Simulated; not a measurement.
Results of a calculation; reference values are marked as such.
Gd I, configuration [Xe] 4f7 5d1 6s2.

Level of theory: Dirac Kohn-Sham, LDA (Slater exchange, Perdew-Wang correlation), spin-unpolarised, spherical densities, finite nucleus; open shells are shared between the two j in proportion to 2j + 1; Fermi nuclear charge, rms radius 5.1569 fm (a radial shooting solver on a logarithmic mesh with Libxc functionals).

Energy parts (Ry):
total: -22543.3268
kinetic: 24572.8700
electron-nucleus: -55389.5634
Hartree: 8757.6530
exchange-correlation: -484.2864

Orbitals (lengths in bohr, moments of r in powers of bohr; r(max) is where P^2 peaks):
orbital  occ.  eigenvalue (Ry)   r(max)      <r^4>      <r^2>  small-component weight
1s1/2       2        -3674.573  0.01393  1.144e-06  0.0006559                5.68e-02
2s1/2       2        -606.5244  0.07924  0.0001813    0.01023                1.25e-02
2p1/2       2        -576.2080  0.05982  0.0001120   0.007422                1.26e-02
2p3/2       4        -525.1258  0.06565  0.0001471   0.008657                1.17e-02
3s1/2       2        -134.4223   0.2247   0.007059    0.06831                3.97e-03
3p1/2       2        -121.2407   0.2118   0.006410    0.06359                3.91e-03
3p3/2       4        -110.7671   0.2242   0.007859    0.07067                3.65e-03
3d3/2       4        -87.89711   0.1779   0.005685    0.05639                3.54e-03
3d5/2       6        -85.61284   0.1814   0.006055    0.05837                3.46e-03
4s1/2       2        -27.03610   0.5161     0.1740     0.3456                1.27e-03
4p1/2       2        -21.90352   0.5201     0.1977     0.3634                1.19e-03
4p3/2       4        -19.55906   0.5466     0.2426     0.4025                1.10e-03
4d3/2       4        -11.08159   0.5540     0.3464     0.4611                9.34e-04
4d5/2       6        -10.65769   0.5626     0.3701     0.4765                9.09e-04
4f5/2       3         -0.68453   0.5634      2.763     0.9714                5.38e-04
4f7/2       4         -0.62880   0.5684      3.015      1.005                5.28e-04
5s1/2       2         -3.65869    1.195      5.940      1.998                2.73e-04
5p1/2       2         -2.23946    1.300      10.09      2.542                2.17e-04
5p3/2       4         -1.91546    1.378      13.15      2.891                1.92e-04
5d3/2     0.4         -0.20992    1.945      194.5      9.452                6.76e-05
5d5/2     0.6         -0.18999    2.000      227.9      10.19                6.30e-05
6s1/2       2         -0.31371    3.346      498.4      17.75                3.07e-05

The highest occupied level is 5d5/2 at -2.585 eV. Summed over all electrons, <r^2> = 81.89 bohr^2, which gives a Langevin (diamagnetic) susceptibility term of -64.9 x 10^-6 cm^3/mol. For comparison, the ionisation energy in NIST's Atomic Spectra Database is 6.150 eV (measured). In exact Kohn-Sham theory the highest level is minus the ionisation energy, but local and semilocal functionals leave it too shallow, through self-interaction and a potential that decays too fast; potentials with the right tail come closer.

Beside tabulated values, note that spin-unpolarised runs miss the spin-polarisation part of the exchange energy of open shells.

The run behind this took 0.15 s of wall time on one thread (processor not recorded).
